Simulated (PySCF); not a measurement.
B(H)(Me)2(SH2) (C2H9BS), SMILES CBC.S (of its parts, which are bonded in the computed structure), neutral, multiplicity 1. Atoms are numbered in the order given.

```xyz
13

B      0.6784     0.3609    -0.2099
H      1.6544    -0.3107    -0.5304
C      0.8052     1.1012     1.2072
H      1.5249     1.9295     1.0828
H      1.1979     0.4702     2.0212
H     -0.1368     1.5627     1.5531
C     -0.0357     1.1561    -1.4018
H      0.6183     1.9991    -1.6881
H     -1.0045     1.6019    -1.1137
H     -0.1910     0.5625    -2.3185
S     -0.5652    -1.2941     0.2401
H     -1.7804    -0.7104     0.3713
H     -0.8476    -1.7482    -1.0019
```

The structure is a stationary point at PBE0-D3(BJ)/def2-SVP. The structure was generated by enumeration; whether it is a known compound was not checked.

All values below come from PBE0-D3(BJ)/def2-SVP run with PySCF.

Frequencies are harmonic and unscaled.

```csv
mode,ν (cm⁻¹),IR (km/mol),moving atoms (share of kinetic energy)
1,154,15.6,"H 84 %, C 10 %"
2,195,7.0,"H 38 %, S 34 %, C 22 %"
3,210,1.2,"H 75 %, S 12 %, C 11 %"
4,215,2.8,"H 60 %, C 23 %, S 10 %"
5,232,1.3,"H 76 %, S 10 %"
6,294,20.8,"H 44 %, B 43 %, C 9 %"
7,311,0.4,"H 51 %, C 27 %, B 22 %"
8,536,2.3,H 85 %
9,549,8.5,H 92 %
10,757,1.1,"H 79 %, C 18 %"
11,761,7.3,"H 54 %, C 36 %, B 10 %"
12,775,1.5,"H 73 %, C 24 %"
13,882,9.3,"H 72 %, C 18 %, B 8 %"
14,984,3.2,"H 65 %, C 19 %, B 16 %"
15,1029,111.6,"H 53 %, B 32 %, C 14 %"
16,1038,81.4,"H 70 %, B 15 %, C 14 %"
17,1158,37.7,"H 56 %, B 39 %"
18,1190,4.5,H 92 %
19,1312,13.4,"H 77 %, C 23 %"
20,1318,56.6,"H 64 %, C 28 %, B 8 %"
21,1438,0.5,H 95 %
22,1440,1.2,H 96 %
23,1450,7.2,H 96 %
24,1455,1.7,H 96 %
25,2462,152.8,"H 91 %, B 9 %"
26,2685,1.9,H 97 %
27,2716,0.6,H 97 %
28,3025,18.8,H 97 %
29,3029,16.6,H 97 %
30,3109,6.3,"H 91 %, C 9 %"
31,3113,41.3,"H 91 %, C 9 %"
32,3119,28.2,"H 91 %, C 9 %"
33,3129,22.6,"H 91 %, C 9 %"
```
